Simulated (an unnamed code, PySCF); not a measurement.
In(F)2(OH)(OH2) (F₂H₃InO₂), SMILES O.[In]([F])([OH])[F] (of its parts, which are bonded in the computed structure), neutral, multiplicity 1. Atoms are numbered in the order given.

```xyz
8

In     0.1099    -0.0570    -0.2267
F      0.6478     1.6771     0.6012
F      1.1779    -1.6036     0.3258
O     -1.0639     0.0128    -1.8411
H     -0.9481    -0.7739    -2.3934
O     -1.4709     0.4056     1.3930
H     -2.3353     0.6534     1.0288
H     -0.9933     1.2457     1.5729
```

Geometry optimised at B3LYP-D3(BJ)/def2-SVP. The def2 effective core potentials stand for the cores of In; spin–orbit coupling is left out. The values are those of a single conformer.

Two levels are set side by side: PBE-D3(BJ)/def2-SVP (unnamed code) and B3LYP-D3(BJ)/def2-SVP (unnamed code). Each level has its own optimised geometry; the coordinates shown are those of the second. Frequencies come from the Hessian of PySCF at each geometry. Differences are taken from unrounded values.

```csv
quantity,B3LYP-D3(BJ),PBE-D3(BJ),PBE-D3(BJ) minus B3LYP-D3(BJ)
mean bond length (Å),1.598,1.614,0.016
bond In1–F2 (Å),1.995,2.024,0.029
bond In1–F3 (Å),1.959,1.972,0.013
bond In1–O4 (Å),1.997,2.013,0.016
bond In1–O6 (Å),2.310,2.329,0.019
bond O4–H5 (Å),0.968,0.978,0.010
bond O6–H7 (Å),0.970,0.979,0.009
bond O6–H8 (Å),0.983,1.003,0.020
highest harmonic wavenumber (cm⁻¹),3820,3706,-114
mean harmonic wavenumber (cm⁻¹),1012,987,-25
zero-point energy (kcal/mol),26.04,25.41,-0.63
```

Exact exchange shortens and stiffens bonds; PBE has none. Differences between two approximate levels are no errors against the true value.
